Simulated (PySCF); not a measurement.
Species: In(OCMe2)Et3, C₉H₂₁InO.
SMILES: `C[CH2][In]([CH2]C)([CH2]C)<-[O]=C(C)C`

The closed-shell ground state was solved at several levels (PySCF, density fitting, gas phase). One conformer (not necessarily the lowest) at the PBE0-D3(BJ)/def2-SVP geometry, without solvent, vibrations or thermal averaging. Atoms past krypton carry effective core potentials; spin–orbit coupling is left out.

```tsv
level	basis functions	HOMO (eV)	LUMO (eV)	gap (eV)	dipole (D)
PBE0/pcSseg-1 (def2-TZVP on In)	325	-5.88	-1.43	4.45	5.08
wB97X-D/pcSseg-1 (def2-TZVP on In)	325	-7.67	0.42	8.09	5.16
```

Problem. What might B3LYP/def2-SVPD (403 basis functions) give for the same quantities?

Solution. HOMO -5.71 eV, LUMO -1.76 eV, gap 3.95 eV, dipole 5.06 D.

Problem. Over all these levels, which gives the widest orbital gap and which the narrowest?

Solution. wB97X-D/pcSseg-1 (def2-TZVP on In) (range-separated hybrid) has the widest, 8.09 eV, and B3LYP/def2-SVPD (global hybrid, 20 % exact exchange) the narrowest, 3.95 eV. Functional and basis both differ between the two, so the spread mixes both effects.

Problem. How far do the dipole and the HOMO energy spread over the levels?

Solution. The dipole runs from 5.06 to 5.16 D (mean 5.10 D) and the HOMO from -7.67 to -5.71 eV.

Wall-clock times with 32 atoms in the input: PBE0/pcSseg-1 In:def2-TZVP NMR shielding, 2.3 min; wB97X-D/pcSseg-1 In:def2-TZVP NMR shielding, 2.4 min; TDDFT B3LYP/def2-SVPD, 3.4 min. They ran on 2 threads of Intel Xeon Platinum 8259CL. Each time covers all that its run computed. The hosts were shared, so the times are rough.
